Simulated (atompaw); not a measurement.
# Ag (Z = 47): variants of one PAW (atompaw) potential

Base potential:

- Element: silver
- Generator: atompaw 4.2.0.5
- Type: PAW
- Functional: PBE
- Relativity: scalar-relativistic
- Frozen core: [Ar] 3d10 4s2
- Valence charge: 17
- Reference configuration: 4p6 4d10 5s0.5 5p0 (charge +0.5)
- Partial waves: 5s (bound): rc 2.30 bohr; 5s channel at 0.7 Ry: rc 1.90 bohr; 4p (bound): rc 1.55 bohr; 5p (bound, empty): rc 2.30 bohr; 4d (bound): rc 2.30 bohr; 4d channel at 0.75 Ry: rc 2.30 bohr
- Local potential: bessel scheme, radius 1.90 bohr
- Core correction: smooth core density matched at 1.80 bohr
- Augmentation charge: sinc compensation charge, radius 1.80 bohr; PAW radius 2.30 bohr; waves and projectors: custom polynom2 7 10 vanderbiltortho

All-electron outer shells of the reference configuration (PBE, scalar-relativistic, ld1.x):

| shell | level (eV) | outermost node (bohr) | outermost maximum (bohr) |
| --- | --- | --- | --- |
| 4s | -98.98 | 0.44 | 0.82 |
| 4p | -62.51 | 0.44 | 0.88 |
| 4d | -11.37 | 0.43 | 1.04 |
| 5s | -7.71 | 1.11 | 2.43 |
| 5p | -3.34 | 1.25 | 3.36 |

Cutoffs, loose and tight: the cutoffs (Ry, on a coarse ladder) from which the occupation-weighted sum of valence levels, in a spherical-Bessel basis at the reference potential, stays within 10 and 1 mRy of its value at 400 Ry. They see the waves, projectors and local potential, not the compensation charge or the core. A dash means not determined.

A true bound ghost makes a file unfit for plane-wave use even where its test errors are small: the radial tests pick states by their node count and pass the ghost by.

| change | outcome | cutoff, loose | cutoff, tight | bound ghosts |
| --- | --- | --- | --- | --- |
| base | generated | 40 Ry | 200 Ry | s |
| wave 4d channel at 0.75 Ry: rc 2.30 bohr becomes 4d channel at 4.83 Ry: rc 2.30 bohr | generated | 40 Ry | 200 Ry | s |
| wave 5s (bound): rc 2.30 bohr becomes 5s (bound): rc 1.22 bohr | generated | 40 Ry | 200 Ry | s |
| augmentation sinc compensation charge, radius 1.80 bohr; PAW radius 2.30 bohr; waves and projectors: custom rrkj vanderbiltortho | failed: atompaw: The overlap operator has at least one negative eigenvalue! | – | – | – |
| all radii scaled by about 0.84 (s 1.94, p 1.30, d 1.94 bohr); local potential bessel scheme, radius 1.60 bohr; augmentation sinc compensation charge, radius 1.52 bohr; PAW radius 1.94 bohr; waves and projectors: custom polynom2 7 10 vanderbiltortho; core correction smooth core density matched at 1.52 bohr | failed: atompaw: The overlap operator has at least one negative eigenvalue! | – | – | – |
| local potential bessel scheme, radius 2.16 bohr | generated | 40 Ry | 200 Ry | s |
| reference 4p6 4d10 5s0 5p0 | generated | 40 Ry | 200 Ry | s |
| core correction smooth core density matched at 1.82 bohr | generated | 40 Ry | 200 Ry | s |
| wave 5s (bound): rc 2.30 bohr becomes 5s (bound): rc 1.86 bohr | generated | 40 Ry | 200 Ry | s |
| augmentation sinc compensation charge, radius 1.80 bohr; PAW radius 2.30 bohr; waves and projectors: custom rrkj gramschmidtortho | failed: atompaw: The overlap operator has at least one negative eigenvalue! | – | – | – |

Question: What comes out with this change to the base: core [Kr], valence charge 11; reference 4d10 5s0.5 5p0.5; waves now 5s (bound): rc 2.05 bohr; 5s channel at 1.6 Ry: rc 2.05 bohr; 5p (bound): rc 2.75 bohr; 5p channel at 0.95 Ry: rc 2.75 bohr; 4d (bound): rc 2.75 bohr; 4d channel at 0.25 Ry: rc 1.85 bohr; local potential bessel scheme, radius 2.15 bohr; core correction smooth core density matched at 2.30 bohr; augmentation sinc compensation charge, radius 2.60 bohr; PAW radius 2.75 bohr; waves and projectors: custom polynom2 7 10 vanderbiltortho?

Answer: outcome: generated; cutoff, loose: 30 Ry; cutoff, tight: 60 Ry; bound ghosts: s.

Cost: 11 timed runs behind this (3 unconverged or failed) lasted 1.1 to 2.5 s of wall time each (median 2.4 s), on one thread (processor not recorded).
